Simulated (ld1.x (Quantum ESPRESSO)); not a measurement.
# lithium (Li) ultrasoft: all-electron and pseudo phase curves

* Element: lithium
* Generator: ld1.x (Quantum ESPRESSO) 7.5
* Type: ultrasoft
* Functional: revPBE
* Relativity: scalar-relativistic
* Frozen core: none
* Valence charge: 3
* Reference configuration: 1s2 2s0.75 2p0.25
* Partial waves: 1s (bound): rcut 0.90, rcutus 0.95 bohr; 2s (bound): rcut 0.90, rcutus 0.95 bohr; 2p (bound): rcut 3.50, rcutus 4.60 bohr; 2p channel at 1.45 Ry: rcut 3.50, rcutus 4.60 bohr; 3d channel at -0.1 Ry: rcut 3.40, rcutus 4.50 bohr; 3d channel at 1.6 Ry: rcut 3.40, rcutus 4.50 bohr
* Local potential: all-electron potential smoothed inside 0.95 bohr (lloc = -1)
* Core correction: none
* Augmentation charge: PSQ, inside the norm-conserving radii

The phase is arctan(r·u′/u) with u = r·R(r), unwrapped; energies in Ry, scanned from -6 to 5 Ry. A pole is an energy at which the radial function vanishes at the test radius. The pseudo phase is shifted by a multiple of π to meet the all-electron one at the reference energy, and phase errors are pseudo minus all-electron; the curves can meet again beyond the range given. Levels narrower than the energy grid can be missing from the lists of poles.

**Question.** For each channel, where are the poles, and over which energies does the pseudopotential scatter like the atom?

**Answer.**

| channel | radius (bohr) | reference energy (Ry) | poles, all-electron | poles, pseudo | unbroken range about the reference energy with phases within 0.05 rad | phase error 1 Ry above the reference energy (rad) |
| --- | --- | --- | --- | --- | --- | --- |
| s | 4.99 | -0.22 | -0.03, 1.52, 4.00 | -0.03, 1.52, 4.00 | the whole range | +0.000 |
| p | 4.99 | -0.09 | 0.16, 1.46, 3.61 | 0.15, 1.46, 2.71 | below 0.4 | -0.055 |
| d | 4.99 | -0.10 | 0.84, 2.68 | 0.84, 2.67 | below 3.6 | -0.002 |

Phases in the s channel:

| E (Ry) | all-electron | pseudo |
| --- | --- | --- |
| -6.00 | 1.487 | 1.487 |
| -5.48 | 1.483 | 1.483 |
| -4.96 | 1.479 | 1.479 |
| -4.44 | 1.473 | 1.473 |
| -3.92 | 1.466 | 1.466 |
| -3.40 | 1.458 | 1.458 |
| -2.88 | 1.448 | 1.448 |
| -2.36 | 1.433 | 1.433 |
| -1.84 | 1.412 | 1.412 |
| -1.32 | 1.376 | 1.376 |
| -0.80 | 1.291 | 1.291 |
| -0.28 | -0.186 | -0.186 |
| 0.24 | -1.797 | -1.797 |
| 0.76 | -3.993 | -3.993 |
| 1.28 | -4.645 | -4.645 |
| 1.80 | -4.775 | -4.775 |
| 2.32 | -4.980 | -4.979 |
| 2.84 | -7.411 | -7.410 |
| 3.36 | -7.763 | -7.763 |
| 3.88 | -7.841 | -7.841 |
| 4.40 | -7.895 | -7.895 |
| 4.92 | -7.973 | -7.973 |

Cost: the calculation behind this took 1.3 s of wall time on one thread (processor not recorded).
